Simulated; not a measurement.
Someone proposes this structure and relaxes it. B2F2, start arrangement: linear.

```xyz
4

B      0.0000     0.0000    -0.8400
B      0.0000     0.0000     0.8400
F      0.0000     0.0000    -2.2500
F      0.0000     0.0000     2.2500
```
Charge 0, spin multiplicity 1.

Calculation: PBE/def2-TZVP, restricted as run.

After 5 energy evaluations the energy has fallen by 19.8 kcal/mol and the network of the start is kept, and the end is a linear chain F–B–B–F. The end point (D∞h): first-order saddle, 348i cm⁻¹. The lowest imaginary mode moves mainly B1, B2. The symmetry of the start probably held the run here.
Pushed off the saddle, the structure relaxes by a further 9.26 kcal/mol and now the bonds are those of the previous point: a trans-bent chain F–B–B–F (now against before: B–B 1.72 against 1.51 Å; sorted bond angles differing by up to 49°). The end point (C2h): minimum.

Final geometry:
```xyz
4

B      0.3889     0.0000    -0.7680
B     -0.3889     0.0000     0.7680
F     -0.1074     0.0000    -1.9685
F      0.1074     0.0000     1.9685
```

At the first point: This linear structure has bending modes that are not degenerate, as happens for one component of a Π or Δ state; one real determinant describes such a state only in part, and the triplet of the same configuration is expected lower. At the first point: The multiplicity was held at 1; other spin states were not compared, and one may lie lower. Bonds are judged by distance (1.2 times the sum of covalent radii, 1.32 for bridging hydrogen, 1.5 where pieces are held stiffly; atoms across a flat four-ring of two O, N, S or halogen bridges, and doubly bridged s-block atoms, are not joined).

The first relaxation and Hessian took roughly 29 core-seconds.
